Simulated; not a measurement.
The barium ion Ba47+, configuration [He] 2s2 2p5. All-electron calculation, scalar-relativistic Kohn-Sham, LDA (Slater exchange, VWN5 correlation), spin-polarised, spherical densities, finite nucleus; open shells are filled with parallel spins first (spin-orbit coupling, left out, can overturn this in heavy ions); Fermi nuclear charge, rms radius 4.8378 fm. Program: a radial shooting solver on a logarithmic mesh with Libxc functionals.

Local quantities along the radius. ELF = 1/(1 + alpha^2) is the electron localisation function; alpha = (tau - tau_W)/tau_unif compares the Pauli kinetic energy density with that of the uniform gas (summed over spins); -r V(r) is the screened charge that the Kohn-Sham potential of spin up presents (atomic units); 4 pi r^2 rho is in e/bohr. tau is taken from the large components.

| r (bohr) | ELF | alpha | -r V(r) | 4 pi r^2 rho |
|---|---|---|---|---|
| 0.001115 | 1.000 | 0.01718 | 55.82 | 2.843 |
| 0.001384 | 1.000 | 0.01739 | 55.77 | 4.093 |
| 0.001717 | 1.000 | 0.01788 | 55.72 | 5.848 |
| 0.002131 | 1.000 | 0.01873 | 55.65 | 8.281 |
| 0.002645 | 1.000 | 0.02005 | 55.56 | 11.60 |
| 0.003283 | 1.000 | 0.02201 | 55.46 | 16.01 |
| 0.004074 | 0.999 | 0.02490 | 55.32 | 21.73 |
| 0.005056 | 0.999 | 0.02918 | 55.16 | 28.86 |
| 0.006275 | 0.999 | 0.03567 | 54.96 | 37.34 |
| 0.007788 | 0.998 | 0.04585 | 54.72 | 46.76 |
| 0.009666 | 0.996 | 0.06261 | 54.43 | 56.26 |
| 0.012 | 0.992 | 0.09187 | 54.09 | 64.47 |
| 0.01489 | 0.979 | 0.1464 | 53.70 | 69.71 |
| 0.01848 | 0.939 | 0.2548 | 53.24 | 70.54 |
| 0.02293 | 0.814 | 0.4773 | 52.73 | 66.71 |
| 0.02846 | 0.553 | 0.8994 | 52.17 | 60.03 |
| 0.03533 | 0.325 | 1.442 | 51.56 | 54.43 |
| 0.04384 | 0.289 | 1.567 | 50.91 | 54.19 |
| 0.05441 | 0.448 | 1.111 | 50.25 | 60.50 |
| 0.06753 | 0.689 | 0.6712 | 49.59 | 68.80 |
| 0.08382 | 0.828 | 0.4554 | 48.97 | 70.46 |
| 0.104 | 0.871 | 0.3852 | 48.45 | 59.49 |
| 0.1291 | 0.854 | 0.4128 | 48.04 | 38.85 |
| 0.1602 | 0.756 | 0.5682 | 47.74 | 18.44 |
| 0.1989 | 0.481 | 1.039 | 47.50 | 5.920 |
| 0.2468 | 0.123 | 2.664 | 47.31 | 1.176 |
| 0.3063 | 0.009 | 10.29 | 47.17 | 0.1293 |
| 0.3802 | 0.000 | 65.47 | 47.07 | 0.006859 |
| 0.4718 | 0.000 | 768.6 | 47.02 | 0.0001479 |

On this mesh the ELF has minima near r = 0.040 bohr, which separate the shells, and maxima near 0.0010 (1.00), 0.10 (0.87).

Run time: the run behind this took 0.08 s (wall time) on one thread of Arm Neoverse V2. The host was shared with other jobs.
